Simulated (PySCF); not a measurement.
A mixed set of molecules.

All values: CAM-B3LYP/def2-SVPD (PySCF) at PBE0-D3(BJ)/def2-SVP geometries, gas phase, one conformer each. Core orbitals are frozen in the response; Δα² is half the sum of the squared differences of the principal polarisabilities.

Question: Rank by vertical ionisation energy (ΔSCF), lowest first.
A. `CN(C)c1occ([SiH3])p1`
B. `CCC[B@H-]([NH3+])C(C)C`
C. `[N@H+]([BH3-])(C(CC)CC)C`
D. `CC1=CP1CCC(F)(F)F`

Answer: A (7.18 eV), D (8.70 eV), B (8.97 eV), C (9.93 eV).

Question: Rank by polarisability anisotropy Δα, lowest first.
A. `[CH3:1][CH2:2][CH2:3][B@H-:4]([NH3+:5])[CH:6]([CH3:7])[CH3:8]` with C1–C2–C3–B4 -178°, C2–C3–B4–N5 -65°, C3–B4–C6–C7 54°
B. `[BH3-:1][N@H+:2]([CH3:3])[CH:4]([CH2:5][CH3:6])[CH2:7][CH3:8]` with B1–N2–C4–C5 -162°, N2–C4–C5–C6 55°, N2–C4–C7–C8 -159°
C. `CN(C)c1occ([SiH3])p1`
D. `[CH3:1][C:2]1=[CH:3][P:4]1[CH2:5][CH2:6][C:7]([F:8])([F:9])[F:10]` with C3–P4–C5–C6 66°, P4–C5–C6–C7 179°

Answer: B (1.84 Å³), A (3.33 Å³), D (4.42 Å³), C (11.11 Å³).

Question: Rank by dipole moment, highest first.
A. `o1cc(pc1N(C)C)[SiH3]`
B. `[CH3:1][CH2:2][CH2:3][B@H-:4]([NH3+:5])[CH:6]([CH3:7])[CH3:8]` with C1–C2–C3–B4 -178°, C2–C3–B4–N5 -65°, C3–B4–C6–C7 54°
C. `[BH3-:1][N@H+:2]([CH3:3])[CH:4]([CH2:5][CH3:6])[CH2:7][CH3:8]` with B1–N2–C4–C5 -162°, N2–C4–C5–C6 55°, N2–C4–C7–C8 -159°
D. `[CH3:1][C:2]1=[CH:3][P:4]1[CH2:5][CH2:6][C:7]([F:8])([F:9])[F:10]` with C3–P4–C5–C6 66°, P4–C5–C6–C7 179°

Answer: C (5.40 D), B (4.13 D), A (3.33 D), D (3.05 D).

All values together:

```
                SMILES     formula  μ (D)  HOMO (eV)  LUMO (eV)  α (Å³)  Δα (Å³)  electrons  α per electron (Å³)  ΔSCF removal energy (eV)
[BH3-][N@H+](C)C(CC)CC     C6H18BN   5.40      -8.97       0.91   14.86     1.84         66                0.225                      9.93
  CN(C)c1occ([SiH3])p1  C5H10NOPSi   3.33      -6.63       0.86   18.97    11.11         84                0.226                      7.18
     CC1=CP1CCC(F)(F)F     C6H8F3P   3.05      -7.96       0.84   14.42     4.42         86                0.168                      8.70
CCC[B@H-]([NH3+])C(C)C     C6H18BN   4.13      -8.41       0.47   15.20     3.33         66                0.230                      8.97
```

Conformers: `[BH3-:1][N@H+:2]([CH3:3])[CH:4]([CH2:5][CH3:6])[CH2:7][CH3:8]` with B1–N2–C4–C5 -162°, N2–C4–C5–C6 55°, N2–C4–C7–C8 -159°; `[CH3:1][C:2]1=[CH:3][P:4]1[CH2:5][CH2:6][C:7]([F:8])([F:9])[F:10]` with C3–P4–C5–C6 66°, P4–C5–C6–C7 179°; `[CH3:1][CH2:2][CH2:3][B@H-:4]([NH3+:5])[CH:6]([CH3:7])[CH3:8]` with C1–C2–C3–B4 -178°, C2–C3–B4–N5 -65°, C3–B4–C6–C7 54°.

Run times: 4 timed runs behind this (TDDFT CAM-B3LYP/def2-SVPD; inputs of 18 to 26 atoms) needed 2.6 to 10 min of wall time each, on one thread of various Arm Neoverse and Intel Xeon processors. The hosts were shared, so the times are rough.
